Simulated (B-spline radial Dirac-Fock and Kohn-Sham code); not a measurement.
Md⁸⁷⁺: scattering cross sections and density moments

System: mendelevium as Md⁸⁷⁺, configuration [Ne] 3s2 3p2.

The computed values come from a radial B-spline solver: relativistic Hartree-Fock (Dirac-Fock) wave functions, averaged over the configuration.

```
Sum of ⟨r⟩                          : 0.8778 bohr
Sum of ⟨r²⟩                         : 0.08952 bohr²
Sum of ⟨1/r⟩                        : 603.05 per bohr
Langevin diamagnetic susceptibility : -0.0709 × 10⁻⁶ cm³/mol
Lamb shielding (α²/3)Σ⟨1/r⟩         : 10700 ppm
```

Coherent scattering is the Thomson cross section weighted by f₀², without anomalous dispersion; incoherent scattering is Klein-Nishina weighted by S. The Lamb formula is the non-relativistic shielding expression. Electron correlation is left out. A dash stands where the photon energy is too low for the impulse approximation behind that column.

```tsv
hν (keV)	coherent (b)	incoherent (b)	incoherent per electron (b)
1	130.3	–	–
5	129.4	–	–
10	126.5	–	–
17.4793	119.3	–	–
20	116.2	–	–
30	102.6	–	–
50	76.05	–	–
100	39.29	3.147	0.225
```
